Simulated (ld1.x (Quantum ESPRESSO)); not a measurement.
# What one change does to a pseudopotential (Po (Z = 84), TM)

```json
{"Element": "polonium", "Generator": "ld1.x (Quantum ESPRESSO) 7.5", "Type": "norm-conserving Troullier–Martins (Kleinman–Bylander form)", "Functional": "LDA (PZ)", "Relativity": "scalar-relativistic", "Frozen core": "[Xe] 4f14 5d10", "Valence charge": "6", "Reference configuration": "6s1.75 6p4.25", "Partial waves": "6s (bound): rc 1.80 bohr; 6d channel at 0.35 Ry: rc 1.85 bohr; 6p (bound): rc 2.40 bohr", "Local potential": "the p channel", "Core correction": "none"}
```

Change: reference 6s2 6p3.5.

Cutoffs: the cutoffs (Ry, on a coarse ladder) from which the occupation-weighted sum of valence levels, in a spherical-Bessel basis at the reference potential, stays within 10 and 1 mRy of its value at 400 Ry; they do not see the model core or the augmentation charge, which bear on the density cutoff. Errors are all-electron minus pseudo energies relative to the spin-unpolarised reference configuration.

What does the change do?

The potential gets neither clearly harder nor softer (30 Ry and 50 Ry → 30 Ry and 50 Ry); both files keep a bound ghost (d).

| quantity | base | changed |
| --- | --- | --- |
| cutoff, loose | 30 Ry | 30 Ry |
| cutoff, tight | 50 Ry | 50 Ry |
| bound ghosts | d | d |
| largest error over its own tests, meV | +232 | +64 |
| s: phases at 2.59 bohr within 0.05 rad from the reference energy up to (Ry; the scan ends near 5) | 1.8 | 1.5 |
| p: phases at 2.59 bohr within 0.05 rad from the reference energy up to (Ry; the scan ends near 5) | 3.3 | 3.0 |
| d: phases at 2.59 bohr within 0.05 rad from the reference energy up to (Ry; the scan ends near 5) | to the end of the scan | 4.9 |

 A true bound ghost makes a file unfit for plane-wave use even where its test errors are small: the radial tests pick states by their node count and pass the ghost by.

The phases are scanned on a grid, which can step over a narrow ghost, so a range of agreement may be shorter than given.

Of two timed runs behind this, the shorter took 2.2 s of wall time and the longer 3.4 s, on one thread (processor not recorded).
